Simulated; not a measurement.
C2H4FNSi, SMILES `FC1=C[SiH2]N1`, relaxed with RKS PBE0-D4/def2-TZVP from a PBE-D4/def2-SVP geometry. The force threshold is 0.005 eV/Å; the program also tests the step.

Total charge 0; spin multiplicity 1.

Start:

```xyz
9

F     1.320   -1.713    1.012
C     0.618   -0.696    0.506
C     0.030    0.358    1.151
Si   -0.598    0.825   -0.525
N     0.466   -0.617   -0.882
H     0.129    0.676    2.192
H    -2.037    0.557   -0.864
H    -0.147    2.086   -1.202
H     0.219   -1.476   -1.387
```

```
step  energy (eV)  largest force (eV/Å)  largest move (Å)
   1  -14215.6394                 0.620             0.000
   2  -14215.6859                 0.379             0.027
   3  -14215.6939                 0.084             0.014
   4  -14215.6939                 0.087             0.010
   5  -14215.6943                 0.032             0.006
   6  -14215.6943                 0.021             0.001
   7  -14215.6944                 0.005             0.003
```

End:

```xyz
9

F     1.312   -1.685    1.000
C     0.612   -0.679    0.502
C     0.032    0.357    1.137
Si   -0.586    0.807   -0.527
N     0.458   -0.605   -0.877
H     0.116    0.653    2.167
H    -2.013    0.554   -0.847
H    -0.138    2.054   -1.192
H     0.207   -1.455   -1.364
```

It took 37 s on 2 threads of an Arm Neoverse V1 on a shared host, with 0.43 GiB of host memory at the peak.
